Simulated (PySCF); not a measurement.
Compound: C₇H₇Br.
Geometry (GFN2-xTB, Å), atoms numbered from 1 in this order:
```xyz
15
C7H7Br angstrom
C      3.114   -0.612   -0.605
C      2.035   -0.108   -0.484
C      0.763    0.537   -0.305
Br     0.955    1.897    1.180
C     -0.369   -0.385    0.044
C     -0.132   -1.601    0.541
C     -1.732    0.094   -0.147
C     -2.102    1.309   -0.534
H      4.051   -1.065   -0.735
H      0.528    1.147   -1.180
H      0.867   -1.965    0.706
H     -0.940   -2.264    0.797
H     -2.492   -0.645    0.074
H     -3.143    1.565   -0.631
H     -1.409    2.103   -0.754
```

The closed-shell SCF was solved with PySCF and density fitting under several settings on one GFN2-xTB geometry (grid level 2 and gas phase unless stated).

```csv
settings,basis functions,SCF cycles,E (Eh),HOMO (eV),LUMO (eV),dipole (D)
PBE0/pcSseg-1,195,13,-2844.0532,-7.11,-1.64,1.82
PBE0/def2-SVPD,237,12,-2843.8681,-7.14,-1.72,1.86
"LC-wPBE/3-21G, fitting basis def2-universal-jkfit",99,11,-2830.5564,-9.47,0.99,1.73
"PBE0/6-31G, energy threshold 1e-07 Eh, fitting basis def2-qzvpp-jkfit",104,9,-2843.9253,-6.89,-1.39,2.18
"wB97X-D/pcSseg-1, start guess atom",195,11,-2844.6504,-8.87,0.10,1.82
```

Question: Estimate the row for these settings: BP86/6-311G**.

Answer: 
| settings | basis functions | SCF cycles | E (Eh) | HOMO (eV) | LUMO (eV) | dipole (D) |
| --- | --- | --- | --- | --- | --- | --- |
| BP86/6-311G** | 212 | 16 | -2845.2925 | -6.15 | -2.61 | 1.87 |

Question: Over all rows, what range does the HOMO–LUMO gap span?

Answer: From 3.54 eV (BP86/6-311G**) to 10.46 eV (LC-wPBE/3-21G, fitting basis def2-universal-jkfit). The functional of the narrowest has no exact exchange, that of the widest range-separated exact exchange.

Question: And the dipole moment?

Answer: From 1.73 D (LC-wPBE/3-21G, fitting basis def2-universal-jkfit) to 2.18 D (PBE0/6-31G, energy threshold 1e-07 Eh, fitting basis def2-qzvpp-jkfit); the largest is 1.26 times the smallest, and the median is 1.84 D.

Question: Compare two rows with the functional PBE0: PBE0/6-31G, energy threshold 1e-07 Eh, fitting basis def2-qzvpp-jkfit and PBE0/def2-SVPD. Which energy is lower, and by how much?

Answer: PBE0/6-31G, energy threshold 1e-07 Eh, fitting basis def2-qzvpp-jkfit (104 functions) lies 0.0572 Eh or 36 kcal/mol below PBE0/def2-SVPD (237 functions). The smaller set gives the lower energy; the two sets aren't nested, so the variational bound doesn't order them by size.

wB97X-D ran without the empirical dispersion term, which would shift the total energy alone. Cycle counts include a coarse-grid stage where the run had one. All basis functions are spherical, in the Pople sets too.

One conformer stands for the species.

Wall time of the runs with 15 atoms in the input: TDDFT LC-wPBE/3-21G, 16 s; PBE0/6-31G indirect spin-spin coupling, 20 s; PBE0/pcSseg-1 NMR shielding, 21 s; TDDFT PBE0/def2-SVPD, 29 s; BP86/6-311G** indirect spin-spin coupling, 35 s; wB97X-D/pcSseg-1 NMR shielding, 49 s. They ran on one thread of AMD EPYC 9R14 or Intel Xeon Platinum 8559C. This isn't a like-for-like benchmark. The hosts were shared, so the times are rough.
